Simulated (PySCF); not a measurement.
The gradient vanishes at this geometry of [ZrH3]+ (point group D3h).

```xyz
4

Zr     0.0000     0.0000     0.0000
H      1.7902     0.0000     0.0000
H     -0.8952     1.5505     0.0000
H     -0.8952    -1.5505     0.0000
```
Charge +1, spin multiplicity 1.

Q: Is this stationary point a minimum or a saddle point for PBE0-D3(BJ)/def2-SVP with def2 ECPs, restricted, density fitting as run in PySCF 2.14.0? Give the evidence from the Hessian.

A: First-order saddle, 523i cm⁻¹. Harmonic wavenumbers (cm⁻¹): 523i, 871, 871, 1844, 1845, 1852. The lowest imaginary mode moves mainly H2, H3, H4. Stepping along it and relaxing lowers the energy by 5.98 kcal/mol: the bonds are kept, in a shape that is pyramidal, angles summing to 317° (that point against this one: sorted bond angles differing by up to 14°), and the point group is then C3v (minimum). Grid noise in these wavenumbers is a few cm⁻¹.
